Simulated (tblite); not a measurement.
C6H11O (charge -1).
Numbering: `[CH2-:1]/[C:2]([CH3:3])=[CH:4]\[O:5][CH2:6][CH3:7]` (hydrogens: H8, H9 on C1; H10, H11, H12 on C3; H13 on C4; H14, H15 on C6; H16, H17, H18 on C7)

Structure optimised with GFN2-xTB, isolated species.

Q: What internal coordinates does the optimisation give?

A: 
```
                  bond  length (Å)
                 C1–C2       1.368
                 C2–C3       1.518
                 C2=C4       1.399
                 C4–O5       1.430
                 O5–C6       1.402
                 C6–C7       1.527
          C1–H8, C1–H9       1.081
C3–H10, C3–H11, C3–H12       1.092
                C4–H13       1.100
                C6–H14       1.102
                C6–H15       1.112
C7–H16, C7–H17, C7–H18       1.089
```

Bonds in one row agree within 0.01 Å and their mean is given. A selection of angles:
```
     angle  degrees
  C2–C1–H8    121.8
  H8–C1–H9    116.1
  C1–C2–C3    117.2
  C1–C2–C4    127.5
  C3–C2–C4    114.9
 C2–C3–H10    110.8
H10–C3–H11    107.8
H11–C3–H12    108.5
  C2–C4–O5    120.7
 C2–C4–H13    117.7
 O5–C4–H13    111.4
  C4–O5–C6    113.5
  O5–C6–C7    110.0
 O5–C6–H14    110.1
 C7–C6–H14    109.7
H14–C6–H15    107.3
 C6–C7–H16    109.3
 C6–C7–H18    110.7
H16–C7–H17    108.4
H16–C7–H18    109.2
```

Dihedral angles: C1–C2–C4–O5 16° (synperiplanar); C2–C4–O5–C6 72° (synclinal); C4–O5–C6–C7 -172° (antiperiplanar). The mirror-image conformer, all signs reversed, is as good.

The C–C distances run from 1.368 Å (C1–C2, drawn single in a drawing that doesn't fit all lengths) to 1.527 Å (C6–C7, drawn single in a drawing that doesn't fit all lengths), a spread of 0.159 Å. O5 (ether oxygen) is bent (angle 113.5°). C2 (carbon bonded to 3 C) is planar (angles 127.5°, 117.2° and 114.9°, sum 359.6°, 0.05 Å off the plane of its three neighbours). C4 (carbon bonded to C, O and H) has angles 120.7°, 117.7° and 111.4°, sum 349.8°, 0.24 Å off the plane of its three neighbours. The 2 C–O bonds span 1.402 Å (O5–C6, drawn single in a drawing that doesn't fit all lengths) to 1.430 Å (C4–O5, drawn single in a drawing that doesn't fit all lengths), a spread of 0.028 Å. C1 (carbon bonded to C and 2 H) is planar (angles 121.8°, 121.7° and 116.1°, sum 359.6°, 0.04 Å off the plane of its three neighbours). Of the pairs four or more bonds apart, C2···H14 is among the closest relative to their van der Waals radii: 2.74 Å, 95 % of the sum of Bondi's values.

Point group: C1 (no symmetry element, even within 0.4 Å). GFN2-xTB frequencies show an imaginary mode (42i cm⁻¹), so the point is no minimum at that level.

Hardware: one thread of an Intel Xeon at 2.50 GHz, shared host with 64 logical CPUs at a one-minute load of 53. Cost: 3.0 s wall, 1.8 s CPU. These figures are those of the optimisation.

The numbers are calculated, not measured.
